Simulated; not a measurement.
These are PBE-D3(BJ)/def2-SVP values and carry that method's errors. Isolated molecules, 0 K electronic values unless said otherwise.

Reference species: Si18H24 rod of 3 cages (neutral, multiplicity 1).

| Item | Value |
|---|---|
| HOMO–LUMO gap | 4.09 eV |
| LUMO | -2.07 eV |
| dipole moment | 0.05 D |

After one change: the HOMO–LUMO gap falls by 0.34 eV; the LUMO falls by 0.15 eV; the dipole moment falls by 0.05 D.

Q: Name the change that produced these shifts. The new species is one of these.
A. Si10H16 rod of 1 cage
B. Si22H28 rod of 4 cages
C. Si30H36 rod of 6 cages
D. Si14H20 rod of 2 cages

A: B, Si22H28 rod of 4 cages
